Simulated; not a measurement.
Input (RI-MP2/aug-cc-pVQZ): A basis named .json is the Basis Set Exchange file of that set.

Input:
```yaml
crystal:
  periodic: [false, false, false]
  atoms:
    - {symbol: B, position_ang: [-0.91474652, -0.10148148, -0.02466265]}
    - {symbol: N, position_ang: [0.52235394, -0.06411667, 0.01039311]}
    - {symbol: H, position_ang: [-1.26973164, 1.09815991, 0.00322334]}
    - {symbol: H, position_ang: [1.12003754, 0.76684294, 0.04962353]}
    - {symbol: H, position_ang: [1.06694913, -0.90877879, -0.00228534]}
basis:
  gaussian:
    orbitals: aug-cc-pVQZ
    fitting: {mean_field: def2-universal-jkfit, correlation: aug-cc-pVQZ-RIFIT.json}
total_charge: -1
magnetization: {spin_polarized: false}
correlation: {method: mp2, electrons: outside_noble_gas}
```

Output:

```
WARN dft: RAYON_NUM_THREADS=1 ignored (pool sized by the plan → 1); use --threads N
Functional definition: HF
integrals: 0.24 GiB planned
206 factors; integrals over basis functions are off by at most 5.2e0 eV
mean field: 0.60 GiB planned
mean field evaluation 1: about -2198.2050 eV, gradient 1.8e1 eV
mean field evaluation 2: about -2199.4355 eV, gradient 7.1e0 eV
mean field evaluation 4: about -2199.6342 eV, gradient 7.5e-1 eV
mean field evaluation 8: about -2199.6457 eV, gradient 1.6e-6 eV
mean field -2199.64571697 eV, -80.8354891252 hartree, gradient 1.6e-6 eV, S^2 0.000000; 0 other end points of the search recorded, 0 dependent functions left out; unrestricted orbitals would lower it
2 core orbitals not correlated
576 factors; their error is unknown
reference -2199.64571697 eV, -80.8354891252 hartree; 6, 6 occupied and 290, 290 virtual orbitals, 576 factors
second order -9.92298420 eV of doubles, -0.00000000 eV of singles
Total energy: -2209.56870117 eV, -81.2001520684 hartree
```
